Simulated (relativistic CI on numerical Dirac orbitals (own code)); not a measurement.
Fl LVI: q coefficients and field-shift factors

Calculated at this level of theory: Dirac-Coulomb-Breit CI, separate exchange-only KLI orbitals for each configuration, derivatives by finite differences, unscaled Slater integrals, QED left out (own radial code, finite nucleus).

Configuration list (outside the closed core [Ar] 3d10 4s2): 4p⁶4d¹⁰4f¹³, 4p⁶4d⁹4f¹⁴, 4p⁶4d¹⁰4f¹²5s, 4p⁶4d¹⁰4f¹¹5s², 4p⁵4d¹⁰4f¹⁴, 4p⁶4d¹⁰4f¹²5p, 4p⁶4d⁹4f¹³5s, 4p⁶4d⁹4f¹²5s². Levels of other configurations are missing.

With x = (α/α₀)² − 1 an excitation energy changes as ω = ω₀ + qx; K = 2q/ω₀ is the relative enhancement. Terms are leading LS components, so labels can repeat. The field-shift factor is F = δν/δ⟨r²⟩ for the transition from the lowest level.

Lowest level 4p⁶4d¹⁰4f¹³ ²F°7/2.

```
               Level  ω₀ (cm⁻¹)    q (cm⁻¹)  F (GHz/fm²)
  4p⁶4d¹⁰4f¹³ ²F°5/2     338460      308000          147
4p⁶4d¹⁰4f¹²5s ⁴H13/2    3561841  -6.183e+06        46200
4p⁶4d¹⁰4f¹²5s ²H11/2    3581884  -6.168e+06        46100
 4p⁶4d¹⁰4f¹²5s ⁴F9/2    3584056  -6.181e+06        46200
 4p⁶4d¹⁰4f¹²5s ²F7/2    3597095   -6.17e+06        46100
 4p⁶4d¹⁰4f¹²5s ²D5/2    3659532  -6.175e+06        46200
 4p⁶4d¹⁰4f¹²5s ²D3/2    3664460  -6.168e+06        46200
 4p⁶4d¹⁰4f¹²5s ²S1/2    3779347  -6.164e+06        46200
4p⁶4d¹⁰4f¹²5s ⁴H11/2    3899882  -5.869e+06        46300
 4p⁶4d¹⁰4f¹²5s ⁴H9/2    3901552  -5.868e+06        46300
 4p⁶4d¹⁰4f¹²5s ⁴F7/2    3921287  -5.871e+06        46400
 4p⁶4d¹⁰4f¹²5s ²G9/2    3926018  -5.865e+06        46300
 4p⁶4d¹⁰4f¹²5s ⁴F5/2    3934409  -5.863e+06        46300
```

At this charge energies of transitions that change n are usually good to better than 1 %, and those within a shell (Δn = 0) to a few per cent.

(1) Which transition from the lowest level has the largest |K|?

Answers

(1) 4p⁶4d¹⁰4f¹²5s ⁴H13/2 at 3561841 cm⁻¹, K = -3.47.
